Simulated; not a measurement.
Results of a calculation; reference values are marked as such.
Q: The mean radii <r> (bohr) of the occupied orbitals of an atom or ion are listed with their occupations. Level of theory: scalar-relativistic Kohn-Sham, LDA (Slater exchange, Perdew-Wang correlation), spin-polarised, spherical densities, point nucleus (a radial shooting solver on a logarithmic mesh with Libxc functionals).

| orbital | occ. | <r> |
|---|---|---|
| 1s up | 1 | 0.009361 |
| 1s down | 1 | 0.009361 |
| 2s up | 1 | 0.03945 |
| 2s down | 1 | 0.03945 |
| 2p up | 3 | 0.04061 |
| 2p down | 3 | 0.04061 |
| 3s up | 1 | 0.1035 |
| 3s down | 1 | 0.1035 |
| 3p up | 3 | 0.1145 |
| 3p down | 3 | 0.1145 |
| 3d up | 5 | 0.1060 |
| 3d down | 5 | 0.1060 |
| 4s up | 1 | 0.2210 |
| 4s down | 1 | 0.2210 |
| 4p up | 3 | 0.2513 |
| 4p down | 3 | 0.2513 |
| 4d up | 5 | 0.2597 |
| 4d down | 5 | 0.2597 |
| 4f up | 7 | 0.2459 |
| 4f down | 7 | 0.2459 |
| 5s up | 1 | 0.4344 |
| 5s down | 1 | 0.4344 |
| 5p up | 3 | 0.5084 |
| 5p down | 3 | 0.5083 |
| 5d up | 5 | 0.5722 |
| 5d down | 5 | 0.5722 |
| 6s up | 1 | 0.8768 |
| 6s down | 1 | 0.8768 |
| 5f up | 7 | 0.6730 |
| 5f down | 7 | 0.6729 |
| 6p up | 3 | 1.105 |
| 6p down | 3 | 1.105 |
| 6d up | 5 | 1.553 |
| 6d down | 5 | 1.541 |
| 7s up | 1 | 2.160 |
| 7s down | 1 | 2.136 |
| 7p up | 2 | 3.540 |

Name the element and its charge. Open shells, if any, are filled with parallel spins first.

A: Z = 114, flerovium, charge 0: Fl in [Rn] 5f14 6d10 7s2 7p2. The 1s radius gives Z: for a bare nucleus <r> = (2 gamma + 1)/(2Z) with gamma = sqrt(1 - (Z/c)^2), 0.009254 bohr for Z = 114, and screening makes it slightly larger (0.009361 here). The occupations add up to 114, and the charge is Z minus that.

Run time: the calculation behind this took 0.56 s on one thread of Arm Neoverse N1. The host was shared, so the time is rough.
